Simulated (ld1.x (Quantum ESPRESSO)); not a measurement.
# Plane-wave convergence, TM potential for potassium

K (Z = 19), norm-conserving Troullier–Martins (Kleinman–Bylander form), made with ld1.x (Quantum ESPRESSO) 7.5 (PW91, fully relativistic). Core [Ne], reference 3s2 3p6 4s1 4p0. Waves: 3s (bound): rc 2.00 bohr; 3p (bound): rc 1.55 bohr; 3d channel at 0.15 Ry: rc 1.80 bohr. Local part: all-electron potential smoothed inside 1.25 bohr (lloc = -1). Core correction: none.

Open shells are filled in proportion to 2j + 1 (rel_dist='average').

Occupied shells without a wave of their own: 4s. They enter only through the test configuration that unscreens the potential.

The pseudo-atom Hamiltonian at the reference potential is diagonalised in spherical Bessel functions j_l(qr) that vanish at 20 bohr, with q² up to the cutoff. All-electron valence levels (Ry): 3s -2.6013, 4s -0.1711, 3p1/2 -1.4008, 4p1/2 -0.0615, 3p3/2 -1.3811, 4p3/2 -0.0609.

How do the lowest levels (Ry) of each channel move with the cutoff, and are there ghosts?

```
cutoff (Ry)     s #1     s #2  p1/2 #1  p1/2 #2  p3/2 #1  p3/2 #2  d3/2 #1  d5/2 #1    f #1  Σ f·Δε (mRy)
          8  -2.5896  -0.1769  -1.0992  -0.0511  -1.0903  -0.0508   0.0159   0.0159  0.0825        1793.2
         15  -2.5939  -0.1783  -1.3687  -0.0600  -1.3513  -0.0595   0.0147   0.0147  0.0825         200.0
         21  -2.6000  -0.1784  -1.3963  -0.0611  -1.3771  -0.0606   0.0133   0.0133  0.0825          29.3
         35  -2.6010  -0.1792  -1.4000  -0.0613  -1.3803  -0.0608   0.0105   0.0106  0.0825           6.3
         45  -2.6012  -0.1796  -1.4006  -0.0613  -1.3809  -0.0608   0.0096   0.0096  0.0825           2.0
         60  -2.6013  -0.1797  -1.4008  -0.0613  -1.3811  -0.0608   0.0094   0.0094  0.0825           0.2
        400  -2.6013  -0.1797  -1.4008  -0.0613  -1.3812  -0.0608   0.0094   0.0094  0.0825           0.0
```

Result: no extra level below or beside the all-electron valence levels (s, p1/2, p3/2, d3/2, d5/2, f tested); 10 mRy is reached at 25 Ry and 1 mRy at 50 Ry.

Time and hardware: the calculation behind this took 3.5 s of wall time on one thread (processor not recorded).
